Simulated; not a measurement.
Molecule: CH$_{8}$BN$_{2}$O (charge +1, singlet). It need not be the lowest isomer of its formula. 
Coordinates optimised at B3LYP-D3(BJ)/def2-TZVP:
```
B
N 1 1.3856
H 2 1.0061 1 125.54
H 2 1.0077 3 112.64 1 -171.08
N 1 1.3880 2 131.38 3 -159.23
H 5 1.0071 1 124.79 2 -156.15
H 5 1.0076 6 112.69 1 -169.25
O 1 1.5035 2 115.60 3 20.70
H 8 0.9692 1 116.14 2 -144.51
C 8 1.4814 9 114.16 1 -162.26
H 10 1.0839 8 105.81 9 -162.58
H 10 1.0850 11 111.00 8 -115.34
H 10 1.0862 11 112.35 12 -126.27
```
Charge +1, spin multiplicity 1.

Basis-set convergence of Hartree-Fock and CCSD correlation energies (hartree) with the program. Cores are frozen in the correlated levels unless marked. Spin-orbit coupling is left out. No relativistic terms.

```csv
basis,functions,E(HF),"E(corr, CCSD)"
cc-pVDZ,110,-250.86767,-0.79459
cc-pVTZ,262,-250.95071,-0.96807
cc-pVQZ,515,-250.96911,-1.02327
```

Extrapolating the two largest sets (X = 3 and 4) as X^-3: E(corr) = (64·(-1.02327) - 27·(-0.96807))/37 = -1.0636 Eh, an estimate of the basis-set limit. The largest set recovers 96.2 % of it, the smallest 74.7 %.
